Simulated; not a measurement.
Values are calculated unless marked as measured or tabulated.
Question: Species: Pa. Configuration: [Rn] 5f3 7s1 7p1 (not the ground configuration). Level of theory: scalar-relativistic Kohn-Sham, PBEsol, spin-polarised, spherical densities, finite nucleus; open shells are filled with parallel spins first (spin-orbit coupling, left out, can overturn this in heavy ions); Fermi nuclear charge, rms radius 5.6995 fm (a radial shooting solver on a logarithmic mesh with Libxc functionals). Some entries of the table are withheld. Estimate them.

orbital,occ.,eigenvalue (eV),<r^2> (bohr^2),r(max) (bohr)
1s up,1,-112849.7,0.0002703,0.008293
1s down,1,-112849.7,0.0002703,0.008293
2s up,1,-21012.74,0.004043,0.04915
2s down,1,-21012.73,0.004043,0.04915
2p up,3,-17536.44,0.003592,0.04185
2p down,3,-17536.43,0.003592,0.04185
3s up,1,-5282.868,0.02589,0.1390
3s down,1,-5282.670,0.02589,0.1390
3p up,3,-4314.518,0.02763,0.1414
3p down,3,-4314.313,0.02763,0.1414
3d up,5,-3456.640,0.02299,0.1155
3d down,5,-3456.480,0.02299,0.1155
4s up,1,-1333.471,0.1199,0.3097
4s down,1,-1333.327,0.1199,0.3097
4p up,3,-1016.786,0.1396,0.3305
4p down,3,-1016.660,0.1396,0.3305
4d up,5,-692.2023,0.1527,0.3337
4d down,5,-692.0667,0.1527,0.3338
4f up,7,-346.2896,0.1539,0.2907
4f down,7,-346.0863,0.1539,0.2907
5s up,1,-291.8119,0.5209,0.6465
5s down,1,-291.1206,0.5197,0.6461
5p up,3,-194.6848,0.6640,0.7183
5p down,3,-193.7441,0.6618,0.7176
5d up,5,-91.2490,0.9421,0.8167
5d down,5,-89.9930,0.9377,0.8151
6s up,1,(1),2.588,1.390
6s down,1,(2),2.599,1.391
6p up,3,-22.3667,4.024,(3)
6p down,3,-20.9432,4.043,(4)
7s up,1,-5.0142,19.32,3.604
7p up,1,-1.9374,38.11,4.980
5f up,3,-1.8115,4.248,1.134
5f down,0,-0.2998,4.236,1.130

Answer: 
(1) 6s up eigenvalue (eV): -45.1093
(2) 6s down eigenvalue (eV): -43.5204
(3) 6p up r(max) (bohr): 1.667
(4) 6p down r(max) (bohr): 1.672

Time and hardware: the calculation behind this took 0.34 s (wall time) on one thread (processor not recorded).
